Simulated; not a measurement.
Values are calculated unless marked as measured or tabulated.
Lu V, 67 electrons, occupied as [Xe] 4f13.

Level of theory: Dirac Kohn-Sham, PBE, spin-unpolarised, spherical densities, finite nucleus; open shells fill j = l - 1/2 first; Fermi nuclear charge, rms radius 5.37 fm (a radial shooting solver on a logarithmic mesh with Libxc functionals).

Energy parts (eV):
total: -396633.74
kinetic: 442001.37
electron-nucleus: -983021.53
Hartree: 152564.67
exchange-correlation: -8178.25

Orbitals (lengths in bohr, moments of r in powers of bohr; r(90%) holds 90 % of the orbital's charge):
| orbital | occ. | eigenvalue (eV) | r(90%) | small-component weight |
|---|---|---|---|---|
| 1s1/2 | 2 | -63192.01 | 0.0351 | 7.11e-02 |
| 2s1/2 | 2 | -10791.34 | 0.127 | 1.60e-02 |
| 2p1/2 | 2 | -10303.62 | 0.112 | 1.61e-02 |
| 2p3/2 | 4 | -9186.203 | 0.122 | 1.46e-02 |
| 3s1/2 | 2 | -2484.026 | 0.312 | 5.21e-03 |
| 3p1/2 | 2 | -2267.922 | 0.304 | 5.16e-03 |
| 3p3/2 | 4 | -2029.606 | 0.324 | 4.75e-03 |
| 3d3/2 | 4 | -1662.237 | 0.296 | 4.63e-03 |
| 3d5/2 | 6 | -1610.213 | 0.302 | 4.52e-03 |
| 4s1/2 | 2 | -533.8700 | 0.686 | 1.70e-03 |
| 4p1/2 | 2 | -445.7731 | 0.705 | 1.61e-03 |
| 4p3/2 | 4 | -391.3881 | 0.752 | 1.45e-03 |
| 4d3/2 | 4 | -246.3674 | 0.810 | 1.27e-03 |
| 4d5/2 | 6 | -236.4059 | 0.827 | 1.22e-03 |
| 4f5/2 | 6 | -58.3316 | 1.14 | 8.12e-04 |
| 4f7/2 | 7 | -56.7210 | 1.16 | 7.94e-04 |
| 5s1/2 | 2 | -105.4643 | 1.64 | 3.66e-04 |
| 5p1/2 | 2 | -80.1076 | 1.83 | 3.00e-04 |
| 5p3/2 | 4 | -72.3992 | 1.96 | 2.63e-04 |
| 5d3/2 | 0 | -39.0647 | 2.70 | 1.45e-04 |
| 5d5/2 | 0 | -38.2779 | 2.75 | 1.40e-04 |
| 6s1/2 | 0 | -34.7326 | 3.69 | 8.50e-05 |
| 6p1/2 | 0 | -28.1219 | 4.18 | 7.02e-05 |
| 6p3/2 | 0 | -26.5904 | 4.39 | 6.56e-05 |

The highest occupied level is 4f7/2 at -56.721 eV. For comparison, the ionisation energy in NIST's Atomic Spectra Database is 66.8 eV (semi-empirical). In exact Kohn-Sham theory the highest level is minus the ionisation energy, but local and semilocal functionals leave it too shallow, through self-interaction and a potential that decays too fast; potentials with the right tail come closer. The electron density at the nucleus is 1.111e+06 e/bohr^3.

Beside tabulated values, note that spin-unpolarised runs miss the spin-polarisation part of the exchange energy of open shells.

The calculation behind this took 0.28 s of wall time on one thread (processor not recorded).
